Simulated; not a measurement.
The mean radii <r> (bohr) of the occupied orbitals of an atom or ion are listed with their occupations. Method: Dirac Kohn-Sham, BLYP, spin-unpolarised, spherical densities, finite nucleus; Fermi nuclear charge, rms radius of each element as measured or else 0.836 A^(1/3) + 0.57 fm; computed with a radial shooting solver on a logarithmic mesh with Libxc functionals.

orbital  occ.      <r>
1s1/2       2  0.01302
2s1/2       2  0.05374
2p1/2       2  0.04329
2p3/2       4  0.05390
3s1/2       2   0.1384
3p1/2       2   0.1296
3p3/2       4   0.1476
3d3/2       4   0.1268
3d5/2       6   0.1320
4s1/2       2   0.2778
4p1/2       2   0.2725
4p3/2       4   0.2987
4d3/2       1   0.2849

Name the element and its charge. Open shells, if any, fill j = l - 1/2 first.

Answer. Z = 95, americium, charge +58: Am58+ in [Kr] 4d1. The 1s radius gives Z: for a bare nucleus <r> = (2 gamma + 1)/(2Z) with gamma = sqrt(1 - (Z/c)^2), 0.01285 bohr for Z = 95, and screening makes it slightly larger (0.01302 here). The occupations add up to 37, and the charge is Z minus that.

The run behind this needed 0.11 s of wall time on one thread (processor not recorded).
